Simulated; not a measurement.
Pulling on the Cd1–H2 bond in CdH2Se (SMILES [SeH][CdH]) (multiplicity 1 held, fragments rigid). Energies count from the point at 1.673 Å.
Geometry at that point (charge 0, multiplicity 1):
```xyz
4

Cd    -0.5778    -0.4349    -0.7165
H     -1.5269    -1.1554    -1.8906
Se     0.8327     0.6655     1.0152
H      0.9514    -0.5964     1.7664
```

R- and RO- levels are restricted; in cc, def2 and unpolarised 6-31G sets they are followed outwards from rest. Active spaces are followed from a long bond inwards. Levels need not reach the same state.

Correlated levels freeze the cores. Filled d and f shells under p-block atoms count as core.

Programs: an electronic-structure code (Gaussian basis) for Hartree–Fock, density functionals and correlated methods. Each number belongs to the level named beside it. In def2 rows elements past Kr take small-core potentials, without spin–orbit coupling.

R-PBE/def2-TZVPP gives 92.72 kcal/mol for the energy at R = 5.353 Å.

Question: Predict the shift from PBE, with its sign, for: R-r2SCAN/def2-TZVPP, R-B3LYP/def2-TZVPP, R-wB97X-V/def2-TZVPP, R-MP2/def2-TZVPP, R-CCSD(T)/def2-TZVPP, SC-NEVPT2 on CASSCF(2,2)/def2-TZVPP, FIC-MRCISD+Q on CASSCF(2,2)/def2-TZVPP.

Answer: R-r2SCAN/def2-TZVPP 8.97; R-B3LYP/def2-TZVPP 8.76; R-wB97X-V/def2-TZVPP 40.87; R-MP2/def2-TZVPP 12.49; R-CCSD(T)/def2-TZVPP -39.92; SC-NEVPT2 on CASSCF(2,2)/def2-TZVPP -25.02; FIC-MRCISD+Q on CASSCF(2,2)/def2-TZVPP -21.85 kcal/mol. 4 of 7 lie above PBE; the widest gap is to R-wB97X-V/def2-TZVPP. The R-CCSD(T) value, far below both multireference levels, reflects the failure of restricted coupled cluster on a nearly broken bond and is not the bond's true energy.

Doubts at one or more of the structures used: a restricted determinant that unrestricted orbitals would lower (R-PBE/def2-TZVPP, R-r2SCAN/def2-TZVPP, R-B3LYP/def2-TZVPP, R-wB97X-V/def2-TZVPP, R-MP2/def2-TZVPP, R-CCSD(T)/def2-TZVPP); other coupled-cluster roots lie near (R-CCSD(T)/def2-TZVPP); T1 above 0.05 (R-CCSD(T)/def2-TZVPP).

The program is a code for electronic structure.
